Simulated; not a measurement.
Initial-state core-level shifts of neutral tennessine when its valence configuration changes from [Rn] 5f14 6d10 7s2 7p5. Method: Dirac Kohn-Sham, PBE, spin-unpolarised, spherical densities, point nucleus; open shells fill j = l - 1/2 first; computed with a radial shooting solver on a logarithmic mesh with Libxc functionals. Shifts are changes of the shell-averaged eigenvalues in eV (positive: less bound).

5f14 6d9 7s2 7p6: 2s -5.235; 2p -5.233; 3p -5.209; 5p -5.056
5f14 6d10 7s1 7p6: 2s -2.811; 2p -2.802; 3p -2.799; 5p -2.787
5f13 6d10 7s2 7p6: 2s -15.863; 2p -15.896; 3p -16.988; 5p -14.661
5f14 6d9.5 7s2 7p5.5: 2s -2.618; 2p -2.617; 3p -2.606; 5p -2.532
5f13.5 6d10 7s2 7p5.5: 2s -7.891; 2p -7.907; 3p -8.449; 5p -7.312

Run times: 6 timed runs behind this needed 0.25 to 0.33 s of wall time each (median 0.27 s), on one thread (processor not recorded).
